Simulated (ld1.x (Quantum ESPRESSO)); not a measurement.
rhodium (Rh): TM pseudisation with LDA (PZ), scalar-relativistic reference atom.

- Element: rhodium (Rh)
- Generator: ld1.x (Quantum ESPRESSO) 7.5
- Type: norm-conserving Troullier–Martins (Kleinman–Bylander form)
- Functional: LDA (PZ)
- Relativity: scalar-relativistic
- Frozen core: [Ar] 3d10
- Valence charge: 17
- Reference configuration: 4s2 4p6 4d8 5s0 5p1
- Partial waves: 4s (bound): rc 0.95 bohr; 4d (bound): rc 1.15 bohr; 4p (bound): rc 1.65 bohr
- Local potential: the p channel
- Core correction: Bessel-smoothed model core, default radius (core density twice the valence density)

Occupied shells without a wave of their own: 5p. They enter only through the test configuration that unscreens the potential, and ld1.x also counts them in the model core charge.

Calculated quality:

```
Cutoffs needed           : 140 Ry and 230 Ry (the cutoffs (Ry, on a coarse ladder) from which the occupation-weighted sum of valence levels, in a spherical-Bessel basis at the reference potential, stays within 10 and 1 mRy of its value at 400 Ry)
Ghost test               : no extra level below or beside the all-electron valence levels (s, d, p, f tested) (spherical-Bessel basis up to 400 Ry, 20 bohr box)
Largest excitation error : -563 meV (all-electron minus pseudo) for 4s2 4p6 4d7 5s0 5p0, out of 7 test configurations
```

ld1.x takes every shell without a wave as core, so the model core holds the 5p electrons as well and exchange and correlation see them twice. This cancels in the reference configuration, but the file is broken for other ones, and its errors say nothing about a proper core correction.

Generation and tests took about 2.7 s on one core of a shared server CPU.
